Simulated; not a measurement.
Series: octahedral metal halide clusters. Gas-phase values, no solvent. Each species was relaxed from one start; no search for lower structures was made at this level. Multiplicities of some members were assumed. In the def2 sets, heavy atoms carry core potentials.

The HOMO–LUMO gap from two functionals at the same geometries (PBE-D3(BJ)/def2-SVP), both: PBE-D3(BJ)/def2-SVPD and B3LYP-D3(BJ)/def2-SVPD. B3LYP has the VWN-RPA correlation part, as in Gaussian.

```json
[
 {"species": "[Nb6Cl12(H2O)6]2+", "B3LYP-D3(BJ)/def2-SVPD (eV)": "2.09"},
 {"species": "[Ta6Cl12(H2O)6]2+", "B3LYP-D3(BJ)/def2-SVPD (eV)": "2.35"},
 {"species": "[Re6Se8(H2O)6]2+", "B3LYP-D3(BJ)/def2-SVPD (eV)": "3.60"}
]
```

Task: What does PBE-D3(BJ)/def2-SVPD give for each?

Result: 
- [Nb6Cl12(H2O)6]2+: 1.29
- [Ta6Cl12(H2O)6]2+: 1.47
- [Re6Se8(H2O)6]2+: 2.54
Over these rows, drawn at random from the members with no instability flagged (it was tested for open shells, ions and some series alone), PBE minus B3LYP-D3(BJ): mean -0.91 eV, from -1.07 eV to -0.80 eV.
